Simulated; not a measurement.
Problem. These are the eigenvalues of the occupied orbitals of an atom or ion with whole-number occupations (eV). Method: Dirac Kohn-Sham, PBE, spin-unpolarised, spherical densities, point nucleus; computed with a radial shooting solver on a logarithmic mesh with Libxc functionals.

1s1/2: -111940.5
2s1/2: -26524.35
2p1/2: -25934.84
2p3/2: -22750.83

Which element is it, and in what charge state? The configuration may be excited. Open shells, if any, are shared by 2j + 1.

Solution. Z = 88, radium, charge +78: Ra78+ in [Ne]. The list shows which subshells hold electrons but not how many an open one holds; the 1s level, -4113.7 hartree, gives Z - s = 90.7 by -(Z - s)^2/2, which with screening and relativity narrows Z to a few neighbours, and the depths of the outer levels then fix element, charge and occupations together.

Run time: the calculation behind this took 0.05 s (wall time) on one thread (processor not recorded).
